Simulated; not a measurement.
Problem. At3+, 82 electrons, occupied as [Hg] 7p2 (not the ground configuration). Calculated with a radial shooting solver on a logarithmic mesh with Libxc functionals: Dirac Kohn-Sham, PBEsol, spin-unpolarised, spherical densities, point nucleus; open shells are shared between the two j in proportion to 2j + 1. Some entries of the table are withheld. Estimate them.

orbital      occ.  eigenvalue (hartree)  <r> (bohr)
1s1/2           2             -3519.408     0.01528
2s1/2           2             -638.6595     0.06357
2p1/2           2             -614.1659     0.05197
2p3/2           4             -518.6383     0.06127
3s1/2           2             -156.9297      0.1653
3p1/2           2             -145.8562      0.1560
3p3/2           4             -124.3223      0.1729
3d3/2           4             -106.3302      0.1498
3d5/2           6             -101.8023      0.1549
4s1/2           2             -38.09231      0.3631
4p1/2           2             -33.23924      0.3633
4p3/2           4             -27.85733      0.3984
4d3/2           4             -20.00224         (1)
4d5/2           6             -18.99883         (2)
4f5/2           6              -8.75898      0.4148
4f7/2           8              -8.52016      0.4207
5s1/2           2                   (3)      0.7885
5p1/2           2              -6.58700         (4)
5p3/2           4              -5.48423         (5)
5d3/2           4                   (6)         (7)
5d5/2           6                   (8)         (9)
6s1/2           2              -2.03449        (10)
7p1/2    0.666667              -0.65988       4.184
7p3/2     1.33333              -0.61262       4.428

Solution. 
(1) 4d3/2 <r> (bohr): 0.4001
(2) 4d5/2 <r> (bohr): 0.4111
(3) 5s1/2 eigenvalue (hartree): -8.32279
(4) 5p1/2 <r> (bohr): 0.8335
(5) 5p3/2 <r> (bohr): 0.9184
(6) 5d3/2 eigenvalue (hartree): -3.00932
(7) 5d3/2 <r> (bohr): 1.087
(8) 5d5/2 eigenvalue (hartree): -2.86146
(9) 5d5/2 <r> (bohr): 1.120
(10) 6s1/2 <r> (bohr): 1.787

Time and hardware: the run behind this took 0.26 s on one thread (processor not recorded).
